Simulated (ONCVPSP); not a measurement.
**Hardness and transferability of assorted potentials**

Generated with ld1.x 7.5 (TM, RRKJ, ultrasoft, PAW), atompaw 4.2 or ONCVPSP 4.0.1. The cutoff is in Ry: for ld1.x and atompaw files where the sum of valence levels is converged to 10 mRy in a Bessel basis, for ONCV files where the hardest occupied wave has 1 mHa per electron of residual kinetic energy. The error is the largest all-electron minus pseudo excitation energy over each file’s own four to seven test configurations (ionisations up to +4, promotions, holes and added fractions of an electron), all of which were solved. The labels leave out finer settings (local radius, basis sizes, second energies), which also bear on the numbers. Spin-polarised tests are not counted. The rows are a selection from randomly drawn settings: files with unsolved tests, undetermined cutoffs or missed reference levels are left out.

A true bound ghost makes a file unfit for plane-wave use even where its test errors are small: the radial tests pick states by their node count and pass the ghost by.

```tsv
element	potential	cutoff (Ry)	largest error (meV)	bound ghosts
P	ONCV, PBE, scalar-relativistic, rc 1.65/1.65/1.70 (spd), local p, core correction yes, reference 3s2 3p2, qcut 3.8/5.9/6.7, projectors 2/0/2	35	-44	none
Fe	ONCV, PBE, scalar-relativistic, rc 2.20/1.65/1.85 (spd), local smoothed, core correction no, reference 3d6 4s2, qcut 3.1/4.2/8, projectors 2/1/2	54	+271	none
Mo	ONCV, PBE, scalar-relativistic, rc 1.70/1.95/2.55 (spd), local smoothed, core correction no, reference 4s2 4p6 4d5 5s1, qcut 8.4/8.3/7.2, projectors 3/3/2	50	+29	none
In	ONCV, PBE, scalar-relativistic, rc 1.35/1.35/1.65 (spd), local smoothed, core correction yes, reference 4s2 4p6 4d10 5s1.75 5p1.25, qcut 9.6/12.9/11.5, projectors 2/2/2	89	-4.3	none
Cs	ONCV, PBE, scalar-relativistic, rc 3.80/2.50/2.50 (spd), local d, core correction yes, reference 5s2 5p6 6s1, qcut 4.7/5.9/3.6, projectors 2/2/0	19	-305	none
Pb	ONCV, PBE, fully relativistic, rc 2.10/2.80/2.05 (spd), local smoothed, core correction yes, reference 5d10 6s1.75 6p2.25, qcut 2.7/2.3/8.7, projectors 1/2/2	59	-23	s
Cm	ONCV, LDA (Perdew-Zunger), fully relativistic, rc 2.20/2.90/2.65/1.30 (spdf), local smoothed, core correction yes, reference 5f7 6s2 6p6 6d1 7s1.75 7p0.25, qcut 6.9/5.5/3.7/15.2, projectors 2/2/2/2	147	-0.2	s, p3/2, p1/2
```

Task: Fill in the row for Mn: ONCV, PBEsol, scalar-relativistic, rc 2.05/1.80/1.90 (spd), local p, core correction no, reference 3d5, qcut 2.5/3.8/7.1, projectors 1/0/1.

Result: cutoff 46 Ry, largest error -141 meV, bound ghosts: s.

Task: Fill in the row for Pb: ONCV, PBE, scalar-relativistic, rc 1.65/1.50/1.15 (spd), local smoothed, core correction yes, reference 5s2 5p6 5d10 6s2 6p2, qcut 6.7/9.6/8.2, projectors 2/3/2.

Result: cutoff 57 Ry, largest error -28 meV, bound ghosts: none.

Run times: 9 timed runs behind this needed 2.2 to 14 s of wall time each (median 5.4 s), on one thread (processor not recorded).
